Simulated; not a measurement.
Mulliken charges of C2H5F2Ga (`C[CH2][Ga]([F])[F]`) from ωB97M-V/def2-TZVPP (PBE0-D4/def2-TZVP geometry).

| atom | x (Å) | y (Å) | z (Å) | charge (e) |
| --- | --- | --- | --- | --- |
| C1 | -0.436 | -1.005 | 0.778 | -0.297 |
| C2 | 0.338 | 0.284 | 0.530 | -0.335 |
| Ga3 | 0.244 | 0.942 | -1.301 | 0.818 |
| F4 | -0.639 | 0.152 | -2.588 | -0.384 |
| F5 | 1.023 | 2.393 | -1.891 | -0.381 |
| H6 | -0.340 | -1.317 | 1.821 | 0.110 |
| H7 | -0.071 | -1.824 | 0.154 | 0.112 |
| H8 | -1.500 | -0.889 | 0.564 | 0.112 |
| H9 | -0.019 | 1.097 | 1.169 | 0.123 |
| H10 | 1.400 | 0.168 | 0.763 | 0.123 |

By hand: the dipole of these point charges (1 e Å = 4.8032 D).

Σ q r = (0.028, -0.289, 0.760) e Å, of length 0.814 e Å = 3.91 D.

How does the dipole of the full density compare? (An estimate is asked.)

The calculation gave: (0.025, -0.275, 0.718) e Å, 3.69 D; the point charges give 1.06 times that, at 0° from its direction.

Point charges leave out the atoms' own dipoles, such as those of lone pairs, and Mulliken's split depends on the basis, so the close match here is no proof of good charges.

Wall-clock times of runs on this molecule (10 atoms): PBE0-D4/def2-TZVPP single point, 3.1 s; B97M-V/def2-TZVPP single point, 11 s; wB97M-V/def2-TZVPP single point, 12 s; PBE0-D4/def2-TZVP relaxation, 52 s; PBE0-D4/def2-TZVP vibrational analysis, 2.6 min. They ran on 4 threads of Arm Neoverse V1. The hosts were shared, and the program was a development build.
